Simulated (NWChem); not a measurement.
System: InNH₄Cl₂; SMILES of its parts N.[Cl][InH][Cl]

Input file for NWChem:

```
start job
memory heap 200 mb stack 900 mb global 1100 mb
geometry units angstroms noautoz
  In    -0.154485    -0.003109     0.522777
  H     -0.584189    -0.146200     2.174398
  Cl     0.548255     2.074607    -0.401027
  Cl     0.742683    -1.845854    -0.687322
  N     -2.053085    -0.001280    -0.823146
  H     -2.011168     0.869600    -1.356437
  H     -2.976204    -0.079507    -0.397193
  H     -1.925954    -0.778640    -1.474440
end
basis spherical
  In library def2-svp
  H library def2-svp
  Cl library def2-svp
  N library def2-svp
end
ecp
  In library def2-ecp
end
dft
  xc xpbe96 cpbe96
  iterations 150
  mulliken
end
task dft energy
```

NWChem printed, in part:

```
             Northwest Computational Chemistry Package (NWChem) 7.3.0
             --------------------------------------------------------

 C1  symmetry detected

                             Geometry "geometry" -> ""
                             -------------------------

 Output coordinates in angstroms (scale by  1.889725989 to convert to a.u.)

  No.       Tag          Charge          X              Y              Z
 ---- ---------------- ---------- -------------- -------------- --------------
    1 In                  49.0000    -0.13772633     0.00037763     0.50824871
    2 H                    1.0000    -0.76655138    -0.00070143     2.10121775
    3 Cl                  17.0000     0.78689682     1.96832405    -0.45943927
    4 Cl                  17.0000     0.78868691    -1.96738141    -0.45852014
    5 N                    7.0000    -1.86124859    -0.00306321    -1.05560973
    6 H                    1.0000    -1.70693684     0.82351412    -1.63659691
    7 H                    1.0000    -2.83108520    -0.00476665    -0.74077936
    8 H                    1.0000    -1.70301984    -0.83113267    -1.63345000

 Effective nuclear repulsion energy (a.u.)     600.7061116304

 Summary of "ao basis" -> "ao basis" (spherical)
 ------------------------------------------------------------------------------
       Tag                 Description            Shells   Functions and Types
 ---------------- ------------------------------  ------  ---------------------
 In                         def2-svp                10       26   4s4p2d
 H                          def2-svp                 3        5   2s1p
 Cl                         def2-svp                 8       18   4s3p1d
 N                          def2-svp                 6       14   3s2p1d

            General Information
            -------------------
          SCF calculation type: DFT
          Wavefunction type:  closed shell.
          No. of atoms     :     8
          No. of electrons :    66
           Alpha electrons :    33
            Beta electrons :    33
          Charge           :     0
          Spin multiplicity:     1
          Use of symmetry is: off; symmetry adaption is: off
          Maximum number of iterations: 150
          AO basis - number of functions:    96
                     number of shells:    44
          Convergence on energy requested:  1.00D-06
          Convergence on density requested:  1.00D-05
          Convergence on gradient requested:  5.00D-04

              XC Information
              --------------
          PerdewBurkeErnzerhof Exchange Functional  1.000
            Perdew 1991 LDA Correlation Functional  1.000 local
           PerdewBurkeErnz. Correlation Functional  1.000 non-local

             Grid Information
             ----------------
          Grid used for XC integration:  medium
          Radial quadrature: Mura-Knowles
          Angular quadrature: Lebedev.
          Tag              B.-S. Rad. Rad. Pts. Rad. Cut. Ang. Pts.
          ---              ---------- --------- --------- ---------
          In                  1.55      123          10.0       590
          H                   0.35       45          11.0       434
          Cl                  1.00       88          11.0       590
          N                   0.65       49          10.0       434
          Grid pruning is: on
          Number of quadrature shells:   528
          Spatial weights used:  Erf1

      Superposition of Atomic Density Guess
      -------------------------------------

 Sum of atomic energies:       -1192.93863792

      Non-variational initial energy
      ------------------------------

 Total energy =   -1164.875763
 1-e energy   =   -2318.828041
 2-e energy   =     833.778828
 HOMO         =      -0.371009
 LUMO         =       0.002952

     ---------------------------------------------
      Total Density - Mulliken Population Analysis
     ---------------------------------------------

    Atom       Charge   Shell Charges
 -----------   ------   -------------------------------------------------------
    1 In  21    19.89   2.59 -0.60  0.71  0.27  3.23  2.76  0.61  0.21  9.71  0.38
    2 H    1     1.12   0.62  0.49  0.01
    3 Cl  17    17.62   2.00  1.99  1.24  0.73  5.94  2.21  3.51  0.01
    4 Cl  17    17.62   2.00  1.99  1.24  0.73  5.94  2.21  3.51  0.01
    5 N    7     7.49   1.99  1.01  0.42  2.47  1.59  0.01
    6 H    1     0.76   0.59  0.13  0.04
    7 H    1     0.75   0.59  0.12  0.04
    8 H    1     0.76   0.59  0.13  0.04

   convergence    iter        energy       DeltaE   RMS-Dens  Diis-err
 ---------------- ----- ----------------- --------- --------- ---------
 d= 0,ls=0.0,diis     1  -1166.9531875189 -1.49D+03  1.97D-02  5.76D-01
 d= 0,ls=0.0,diis     2  -1166.8879523557  6.52D-02  1.34D-02  8.21D-01
 d= 0,ls=0.0,diis     3  -1167.0173288851 -1.29D-01  2.87D-03  7.69D-02
 d= 0,ls=0.0,diis     4  -1167.0285260855 -1.12D-02  5.76D-04  4.54D-03
 d= 0,ls=0.0,diis     5  -1167.0288615857 -3.36D-04  2.49D-04  1.29D-03
  Resetting Diis
 d= 0,ls=0.0,diis     6  -1167.0290098900 -1.48D-04  4.37D-05  2.02D-05
 d= 0,ls=0.0,diis     7  -1167.0290121348 -2.24D-06  3.13D-05  1.00D-06
 d= 0,ls=0.0,diis     8  -1167.0290119480  1.87D-07  1.74D-05  2.42D-06
 d= 0,ls=0.0,diis     9  -1167.0290123020 -3.54D-07  2.50D-06  3.98D-08

         Total DFT energy =    -1167.029012302036
      One electron energy =    -2322.049438020399
           Coulomb energy =      916.042911592590
    Exchange-Corr. energy =      -81.195936087861
 Nuclear repulsion energy =      320.173450213635

 Numeric. integr. density =       65.999996500605

                       DFT Final Molecular Orbital Analysis
                       ------------------------------------

[...]
```

Level: PBE/def2-SVP with def2 effective core potentials on In. Coordinates come from a PBE0/def2-SVP optimisation. def2 effective core potentials on In; no spin-orbit coupling.
